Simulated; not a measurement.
The numbers below are computed, except where a source is named.
All-electron atom: No+ in [Rn] 5f13.5 7s1.5 (fractional occupations, a model configuration).

Code: a radial shooting solver on a logarithmic mesh with Libxc functionals. Model: scalar-relativistic Kohn-Sham, PBE, spin-polarised, spherical densities, finite nucleus; open shells are filled with parallel spins first (spin-orbit coupling, left out, can overturn this in heavy ions); Fermi nuclear charge, rms radius 5.9 fm (estimated from 0.836 A^(1/3) + 0.57 fm).

Energy parts (eV):
| part | energy |
|---|---|
| total | -994340.14 |
| kinetic | 1228761.01 |
| electron-nucleus | -2571413.15 |
| Hartree | 363855.29 |
| exchange-correlation | -15543.29 |

Orbitals (lengths in bohr, moments of r in powers of bohr; r(90%) holds 90 % of the orbital's charge):
| orbital | occ. | eigenvalue (eV) | <1/r> | r(90%) | <r> | <r^4> |
|---|---|---|---|---|---|---|
| 1s up | 1 | -149948.4 | 149.8 | 0.0218 | 0.01161 | 1.106e-07 |
| 1s down | 1 | -149948.4 | 149.8 | 0.0218 | 0.01161 | 1.106e-07 |
| 2s up | 1 | -29223.10 | 35.39 | 0.0765 | 0.04870 | 0.00001432 |
| 2s down | 1 | -29223.09 | 35.39 | 0.0765 | 0.04870 | 0.00001432 |
| 2p up | 3 | -23266.65 | 27.63 | 0.0770 | 0.04691 | 0.00001473 |
| 2p down | 3 | -23266.65 | 27.63 | 0.0770 | 0.04691 | 0.00001473 |
| 3s up | 1 | -7617.812 | 12.89 | 0.186 | 0.1261 | 0.0005037 |
| 3s down | 1 | -7617.733 | 12.89 | 0.186 | 0.1261 | 0.0005037 |
| 3p up | 3 | -6001.883 | 10.75 | 0.199 | 0.1329 | 0.0006587 |
| 3p down | 3 | -6001.798 | 10.75 | 0.199 | 0.1329 | 0.0006587 |
| 3d up | 5 | -4818.233 | 9.832 | 0.188 | 0.1216 | 0.0005177 |
| 3d down | 5 | -4818.165 | 9.832 | 0.188 | 0.1216 | 0.0005177 |
| 4s up | 1 | -2056.784 | 5.651 | 0.386 | 0.2703 | 0.009679 |
| 4s down | 1 | -2056.733 | 5.651 | 0.386 | 0.2703 | 0.009679 |
| 4p up | 3 | -1531.311 | 4.814 | 0.426 | 0.2959 | 0.01430 |
| 4p down | 3 | -1531.268 | 4.814 | 0.426 | 0.2959 | 0.01430 |
| 4d up | 5 | -1080.154 | 4.337 | 0.450 | 0.3056 | 0.01751 |
| 4d down | 5 | -1080.105 | 4.337 | 0.450 | 0.3056 | 0.01750 |
| 4f up | 7 | -629.8273 | 3.996 | 0.451 | 0.2945 | 0.01737 |
| 4f down | 7 | -629.7507 | 3.996 | 0.451 | 0.2945 | 0.01737 |
| 5s up | 1 | -482.6720 | 2.627 | 0.768 | 0.5456 | 0.1543 |
| 5s down | 1 | -482.4465 | 2.628 | 0.768 | 0.5455 | 0.1542 |
| 5p up | 3 | -313.1847 | 2.217 | 0.881 | 0.6211 | 0.2661 |
| 5p down | 3 | -312.9011 | 2.218 | 0.881 | 0.6210 | 0.2659 |
| 5d up | 5 | -157.2653 | 1.866 | 1.04 | 0.7154 | 0.5071 |
| 5d down | 5 | -156.9424 | 1.866 | 1.04 | 0.7154 | 0.5070 |
| 6s up | 1 | -73.6607 | 1.109 | 1.71 | 1.200 | 3.758 |
| 6s down | 1 | -73.3767 | 1.109 | 1.71 | 1.201 | 3.760 |
| 6p up | 3 | -35.0570 | 0.8383 | 2.24 | 1.542 | 11.07 |
| 6p down | 3 | -34.8044 | 0.8385 | 2.24 | 1.541 | 11.02 |
| 5f up | 7 | -16.0692 | 1.298 | 1.65 | 1.033 | 3.877 |
| 5f down | 6.5 | -15.7457 | 1.298 | 1.65 | 1.033 | 3.873 |
| 7s up | 1 | -10.7303 | 0.3765 | 4.80 | 3.308 | 227.8 |
| 7s down | 0.5 | -10.3383 | 0.3756 | 4.83 | 3.319 | 232.6 |

The highest occupied level is 7s down at -10.338 eV. The electron density at the nucleus is 1.637e+07 e/bohr^3 (large components only). Summed over all electrons, <r^2> = 68.21 bohr^2, which gives a Langevin (diamagnetic) susceptibility term of -54 x 10^-6 cm^3/mol. The density falls to 0.001 e/bohr^3 at r = 4.48 bohr. Spin moment in Bohr magnetons: 1. The spin density at the nucleus is 208.0 e/bohr^3 (1s 0.7, 2s -0.3, 3s -3.2, 4s 3.0, 5s -9.5, 6s 6.4, 7s 210.8).

Timing: the calculation behind this took 0.39 s of wall time on one thread (processor not recorded).
